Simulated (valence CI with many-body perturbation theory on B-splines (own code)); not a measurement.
## E1 transitions of Rg7+

Calculated by configuration interaction combined with many-body perturbation theory (CI+MBPT): four valence electrons over a frozen Dirac-Fock core [Rn] 5f14, a basis of 7 s, 7 p, 8 d, 6 f, 4 g, 1 h functions for each j, with the one-electron correlation potential Σ1, the two-electron term Σ2, the three-electron term Σ3, Breit, model QED; selected CI, second order for the rest, scaled by the run's own slope (own B-spline code, finite nucleus).

No measured spectrum was set against this ion. As an estimate, terms of the open shell hold to 2 to 4 % of their energy, and close levels can change places; different configurations can be misplaced against each other by 1,000 to 8,000 cm⁻¹. The list stops below the first excitations out of the core. The start configuration was taken from a lighter ion of the sequence.

Lines 151 to 200 of 526 in falling wavelength, among levels below 35.674 eV, chosen from the strongest by gf and those to the six lowest levels. Wavelengths and rates use the calculated energies, so an error of 2000 cm⁻¹ moves a line at 958.6 Å by 1.9 % and its rate by three times that or more. Electric multipoles are in the length gauge, E1 and E2 with the static RPA response of the core. Weak lines are less certain than strong ones. Lines between different terms over intervals too small for the method are left out, as are lines whose strength nearly cancels. Where a level lies close to another of its J and parity, the split of strength between their lines is uncertain. The highest levels of a list are the least certain.

Levels are named by their leading jj configuration (3d3/2^4 stands for four electrons in 3d with j = 3/2), which in mixed levels can hold well under half, so a name can repeat and another be missing. Letters in brackets count levels of one name in rising energy.

```tsv
λ vac (Å)	Upper	Lower	A (s⁻¹)	log gf	Branch %
958.6	(6d3/2 6d5/2^2 7p1/2) J=4 [b]	(6d3/2 6d5/2^2 7s) J=5 [a]	8.52e+08	0.02	9.1
955.4	(6d3/2^2 6d5/2 7p1/2) J=2 [b]	(6d3/2^2 6d5/2 7s) J=2 [a]	1.67e+08	-0.94	2.3
953.7	(6d3/2 6d5/2^2 7p1/2) J=4 [b]	(6d3/2 6d5/2^2 7s) J=4 [a]	8.53e+07	-0.98	0.9
953.3	(6d3/2 6d5/2^2 7p1/2) J=3 [b]	(6d3/2 6d5/2^2 7s) J=2 [a]	9.13e+07	-1.06	1.4
951.5	(6d3/2^2 6d5/2 7p1/2) J=1 [a]	(6d3/2 6d5/2^3) J=1 [b]	3.89e+07	-1.80	1.1
946.3	(6d3/2^2 6d5/2 7p1/2) J=4 [a]	(6d3/2^2 6d5/2 7s) J=3 [a]	2.03e+08	-0.61	7.1
945.5	(6d3/2^2 6d5/2 7p1/2) J=4 [a]	(6d3/2 6d5/2^3) J=4 [b]	3.40e+07	-1.39	1.2
941.6	(6d3/2^2 6d5/2 7p1/2) J=2 [b]	(6d3/2 6d5/2^3) J=2 [b]	1.83e+07	-1.91	0.3
938.8	(6d3/2 6d5/2^2 7p1/2) J=2 [b]	(6d3/2^2 6d5/2 7s) J=2 [c]	6.26e+07	-1.38	0.8
937.6	(6d3/2^2 7s 7p1/2) J=2	(6d3/2 6d5/2^2 7s) J=3 [c]	3.89e+07	-1.59	1.4
934.5	(6d3/2^2 6d5/2 7p1/2) J=0	(6d3/2 6d5/2^3) J=1 [b]	2.34e+08	-1.51	7.5
934.2	(6d3/2^2 6d5/2 7p1/2) J=1 [b]	(6d3/2^2 6d5/2 7s) J=1 [a]	3.20e+08	-0.90	3.0
932.4	(6d3/2^3 7p1/2) J=2	(6d3/2^2 6d5/2^2) J=2 [c]	4.42e+07	-1.54	3.4
930.8	(6d3/2^2 6d5/2 7p1/2) J=5	(6d3/2 6d5/2^3) J=4 [b]	1.56e+07	-1.65	0.6
926.2	(6d3/2 6d5/2^2 7p1/2) J=3 [d]	(6d3/2 6d5/2^2 7s) J=4 [b]	6.22e+07	-1.25	0.5
925.2	(6d3/2^2 6d5/2 7p1/2) J=2 [c]	(6d3/2^2 6d5/2 7s) J=3 [b]	3.01e+07	-1.71	0.4
924.1	(6d3/2^2 6d5/2 7p1/2) J=2 [b]	(6d3/2^2 6d5/2 7s) J=3 [a]	4.96e+08	-0.50	6.9
922.6	(6d3/2 6d5/2^2 7p1/2) J=3 [c]	(6d3/2 6d5/2^2 7s) J=3 [a]	1.00e+08	-1.05	1.1
920.0	(6d3/2^2 6d5/2 7p1/2) J=3 [b]	(6d3/2^2 6d5/2 7s) J=2 [a]	4.48e+07	-1.40	0.6
917.7	(6d3/2 6d5/2^2 7p1/2) J=2 [c]	(6d3/2 6d5/2^2 7s) J=1 [a]	1.93e+07	-1.91	0.2
914.0	(6d3/2 6d5/2^2 7p1/2) J=1 [b]	(6d3/2^2 6d5/2 7s) J=2 [c]	1.01e+08	-1.42	0.9
911.4	(6d3/2^3 7p3/2) J=3	(6d3/2 6d5/2^2 7s) J=4 [b]	4.83e+07	-1.38	0.3
909.1	(6d3/2^2 6d5/2 7p1/2) J=3 [c]	(6d3/2^2 6d5/2 7s) J=3 [b]	4.55e+07	-1.40	0.6
906.1	(6d3/2 6d5/2^2 7p1/2) J=2 [c]	(6d3/2 6d5/2^2 7s) J=3 [a]	2.97e+07	-1.74	0.4
905.4	(6d3/2 6d5/2^2 7p1/2) J=6	(6d3/2 6d5/2^2 7s) J=5 [a]	7.09e+07	-0.95	1.3
900.6	(6d3/2^2 6d5/2 7p1/2) J=2 [a]	(6d3/2 6d5/2^3) J=3 [b]	2.98e+07	-1.74	0.8
900.0	(6d3/2^2 6d5/2 7p1/2) J=3 [a]	(6d3/2 6d5/2^3) J=3 [b]	1.52e+07	-1.89	0.6
897.6	(6d3/2 6d5/2^2 7p1/2) J=3 [b]	(6d3/2^2 6d5/2 7s) J=2 [c]	5.98e+07	-1.30	0.9
897.2	(6d3/2^2 6d5/2 7p1/2) J=1 [b]	(6d3/2^2 6d5/2 7s) J=2 [a]	3.53e+08	-0.89	3.3
897.1	(6d3/2 6d5/2^2 7p1/2) J=4 [c]	(6d3/2 6d5/2^2 7s) J=3 [a]	1.58e+07	-1.76	0.2
890.1	(6d3/2^2 6d5/2 7p1/2) J=3 [b]	(6d3/2 6d5/2^3) J=4 [b]	1.30e+08	-0.97	1.7
886.5	(6d3/2 6d5/2^2 7p1/2) J=3 [c]	(6d3/2^2 6d5/2 7s) J=2 [c]	1.80e+07	-1.83	0.2
881.6	(6d3/2^3 7p3/2) J=3	(6d3/2 6d5/2^2 7s) J=2 [a]	3.67e+07	-1.52	0.2
879.5	(6d3/2^2 6d5/2 7p1/2) J=3 [b]	(6d3/2 6d5/2^3) J=3 [c]	3.15e+07	-1.59	0.4
871.2	(6d3/2 6d5/2^2 7p1/2) J=3 [c]	(6d3/2 6d5/2^2 7s) J=4 [a]	8.14e+07	-1.19	0.9
867.9	(6d3/2 6d5/2^2 7p1/2) J=4 [a]	(6d3/2^2 6d5/2 7s) J=4 [b]	1.03e+08	-0.98	2.1
865.4	(6d3/2 6d5/2^2 7p1/2) J=4 [b]	(6d3/2^2 6d5/2 7s) J=3 [c]	1.77e+07	-1.75	0.2
864.9	(6d3/2 6d5/2^2 7p1/2) J=3 [a]	(6d3/2^2 6d5/2 7s) J=4 [b]	4.36e+07	-1.47	0.6
864.0	(6d3/2^2 6d5/2 7p1/2) J=4 [b]	(6d3/2^2 6d5/2 7s) J=3 [a]	5.16e+07	-1.28	0.5
863.3	(6d3/2^2 6d5/2 7p1/2) J=4 [b]	(6d3/2 6d5/2^3) J=4 [b]	1.91e+07	-1.72	0.2
859.7	(6d3/2 6d5/2^2 7p1/2) J=4 [a]	(6d3/2^2 6d5/2 7s) J=3 [b]	1.17e+08	-0.93	2.4
859.3	(6d3/2^2 6d5/2 7p1/2) J=2 [a]	(6d3/2^3 7s) J=2	7.84e+07	-1.36	2.2
858.7	(6d3/2^2 6d5/2 7p1/2) J=3 [a]	(6d3/2^3 7s) J=2	2.63e+08	-0.69	9.8
856.7	(6d3/2 6d5/2^2 7p1/2) J=3 [a]	(6d3/2^2 6d5/2 7s) J=3 [b]	9.22e+07	-1.15	1.3
854.9	(6d3/2^2 7s 7p1/2) J=2	(6d3/2 6d5/2^2 7s) J=2 [a]	6.61e+07	-1.44	2.4
852.3	(6d3/2 6d5/2^2 7p1/2) J=4 [c]	(6d3/2 6d5/2^2 7s) J=5 [a]	6.14e+07	-1.22	0.8
850.7	(6d3/2^2 6d5/2 7p1/2) J=1 [a]	(6d3/2 6d5/2^3) J=2 [a]	5.81e+07	-1.72	1.6
848.4	(6d3/2 6d5/2^2 7p1/2) J=4 [c]	(6d3/2 6d5/2^2 7s) J=4 [a]	5.32e+07	-1.29	0.7
847.5	(6d3/2^2 6d5/2 7p1/2) J=1 [b]	(6d3/2 6d5/2^3) J=1 [b]	1.16e+08	-1.43	1.1
847.1	(6d3/2 6d5/2^2 7p1/2) J=1 [a]	(6d3/2^2 6d5/2 7s) J=0	5.57e+07	-1.75	0.9
```

Cost: the run behind this took 4.1 min (wall time) on one thread of Arm Neoverse V1. The host was shared, so the time is rough.
